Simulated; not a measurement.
Species: neutral actinium. Configuration: [Rn] 6d1 7s2 (the NIST ground configuration).

Method: Dirac Kohn-Sham, PBE, spin-unpolarised, spherical densities, point nucleus; open shells are shared between the two j in proportion to 2j + 1; computed with a radial shooting solver on a logarithmic mesh with Libxc functionals.

Energy parts (eV):
| part | energy |
|---|---|
| total | -701675.05 |
| kinetic | 846368.45 |
| electron-nucleus | -1799399.72 |
| Hartree | 263616.46 |
| exchange-correlation | -12260.24 |

Orbitals (lengths in bohr, moments of r in powers of bohr; r(90%) holds 90 % of the orbital's charge):
| orbital | occ. | eigenvalue (eV) | <r^2> | <1/r> | r(90%) |
|---|---|---|---|---|---|
| 1s1/2 | 2 | -106891.1 | 0.0002867 | 116.1 | 0.0264 |
| 2s1/2 | 2 | -19710.87 | 0.004250 | 29.12 | 0.0938 |
| 2p1/2 | 2 | -18981.28 | 0.002950 | 29.01 | 0.0815 |
| 2p3/2 | 4 | -15729.84 | 0.004120 | 21.93 | 0.0945 |
| 3s1/2 | 2 | -4913.926 | 0.02749 | 10.62 | 0.228 |
| 3p1/2 | 2 | -4583.715 | 0.02479 | 10.52 | 0.220 |
| 3p3/2 | 4 | -3841.239 | 0.03097 | 8.649 | 0.244 |
| 3d3/2 | 4 | -3313.907 | 0.02335 | 8.552 | 0.219 |
| 3d5/2 | 6 | -3160.825 | 0.02500 | 8.163 | 0.226 |
| 4s1/2 | 2 | -1220.650 | 0.1287 | 4.541 | 0.484 |
| 4p1/2 | 2 | -1073.634 | 0.1290 | 4.427 | 0.488 |
| 4p3/2 | 4 | -883.4496 | 0.1575 | 3.785 | 0.538 |
| 4d3/2 | 4 | -647.9942 | 0.1587 | 3.600 | 0.551 |
| 4d5/2 | 6 | -612.7586 | 0.1680 | 3.464 | 0.566 |
| 4f5/2 | 6 | -304.2502 | 0.1666 | 3.180 | 0.587 |
| 4f7/2 | 8 | -295.3763 | 0.1714 | 3.129 | 0.595 |
| 5s1/2 | 2 | -261.5385 | 0.5713 | 1.982 | 1.01 |
| 5p1/2 | 2 | -206.2969 | 0.6285 | 1.868 | 1.07 |
| 5p3/2 | 4 | -163.6592 | 0.7699 | 1.633 | 1.18 |
| 5d3/2 | 4 | -83.3461 | 1.016 | 1.402 | 1.38 |
| 5d5/2 | 6 | -77.1770 | 1.080 | 1.353 | 1.43 |
| 6s1/2 | 2 | -40.3466 | 2.871 | 0.8250 | 2.28 |
| 6p1/2 | 2 | -25.0725 | 3.683 | 0.7233 | 2.61 |
| 6p3/2 | 4 | -18.3709 | 4.734 | 0.6279 | 2.97 |
| 6d3/2 | 0.4 | -2.4779 | 14.17 | 0.3764 | 5.43 |
| 6d5/2 | 0.6 | -2.1011 | 16.00 | 0.3547 | 5.78 |
| 7s1/2 | 2 | -3.9480 | 21.29 | 0.2888 | 6.33 |
| 7p1/2 | 0 | -1.5642 | 37.23 | 0.2183 | 8.52 |
| 7p3/2 | 0 | -1.0711 | 49.46 | 0.1889 | 9.82 |

The highest occupied level is 6d5/2 at -2.101 eV. For comparison, the ionisation energy in NIST's Atomic Spectra Database is 5.380 eV (measured). In exact Kohn-Sham theory the highest level is minus the ionisation energy, but local and semilocal functionals leave it too shallow, through self-interaction and a potential that decays too fast; potentials with the right tail come closer.

Beside tabulated values, note that spin-unpolarised runs miss the spin-polarisation part of the exchange energy of open shells.

Timing: the calculation behind this took 0.31 s of wall time on one thread of Arm Neoverse N1. The host was shared, so the time is rough.
